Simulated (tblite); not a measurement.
Compound: C5H8OSi.
Cartesian coordinates in Å at the GFN2-xTB level; atoms count from 1:
```
atom  x, y, z in Å
C1    -2.8547    1.6826   -1.0369
C2    -2.0877    0.9133   -0.5262
C3    -1.1665    0.0158    0.0692
C4    -1.5618   -1.0405    0.7722
C5     0.2850    0.3625   -0.1616
O6     1.1323   -0.5555    0.4509
Si7    2.7492   -0.6043    0.4841
H8    -3.5404    2.3440   -1.4762
H9    -2.6045   -1.2621    0.9196
H10   -0.8389   -1.7040    1.2126
H11    0.4759    1.3735    0.2278
H12    0.4763    0.3916   -1.2446
H13    2.9219   -1.8042    1.2846
H14    3.3052   -0.7094   -0.8690
H15    3.3044    0.6046    1.1017
```

Calculated harmonic vibrations of the isolated species, GFN2-xTB (tblite), most abundant isotopes, no scaling. The method is semi-empirical: single wavenumbers can be off by several per cent or more. Modes of hydrogen on silicon can be 10 to 20 % off. One conformer, not necessarily the lowest.

Harmonic wavenumbers (cm⁻¹): 28.9, 49.3, 94.4, 164.6, 174.2, 234.5, 259.8, 395.0, 468.8, 472.4, 599.6, 625.0, 631.4, 668.3, 729.2, 744.3, 799.5, 836.2, 846.2, 867.6, 890.4, 948.1, 979.5, 1157.5, 1225.0, 1225.8, 1342.1, 1384.6, 1463.6, 1681.3, 2210.4, 2244.5, 2256.3, 2355.0, 2848.6, 2884.3, 3116.1, 3150.5, 3394.7.

A = 6571, B = 938.3, C = 833.0 MHz; mass 112.034 u (most abundant isotopes); point group Cs, symmetry number 1.

**Question.** What is the zero-point energy?

**Answer.** Half the sum of the wavenumbers: 23224 cm⁻¹ = 277.82 kJ/mol.

**Question.** Entropy at 400 K, 1 bar (ideal gas, RRHO, classical rotation)?

**Answer.** Translation 173.82, rotation 123.02, vibration 157.94: S = 454.8 J/(mol K).

**Question.** And Cp and H(400 K) − H(0)?

**Answer.** Cp = 180.44 J/(mol K), of which vibrations give 147.18 (their classical limit is 39 R = 324.3); H(400 K) − H(0) = 44.39 kJ/mol without the zero-point energy, 31.09 from vibrations.

**Question.** Which modes carry the vibrational entropy at 400 K?

**Answer.** 28.9 cm⁻¹: 27.14; 49.3 cm⁻¹: 22.71; 94.4 cm⁻¹: 17.33; 164.6 cm⁻¹: 12.79; 174.2 cm⁻¹: 12.34; 234.5 cm⁻¹: 9.97 J/(mol K); the other 33 give 55.65 together.

**Question.** Blend soft modes into free rotors: weight 1/[1 + (100 cm⁻¹/ν̃)⁴] for the oscillator and the rest for a rotor with moment μB/(μ + B), μ = h/(8π²ν), B = 10⁻⁴⁴ kg m². What vibrational entropy results?

**Answer.** 140.42 J/(mol K) in place of 157.94, which changes −T·S at 400 K by +7.01 kJ/mol.

Hindered rotation and anharmonicity are outside this model. Other conformers, if any are populated, would add a mixing term that is left out.

The GFN2-xTB harmonic vibrations run behind this (15 atoms in its input) took 1.2 s (wall time) on one thread of Intel Xeon at 2.5 GHz, with a peak memory of 0.18 GiB. The host was shared with other jobs.
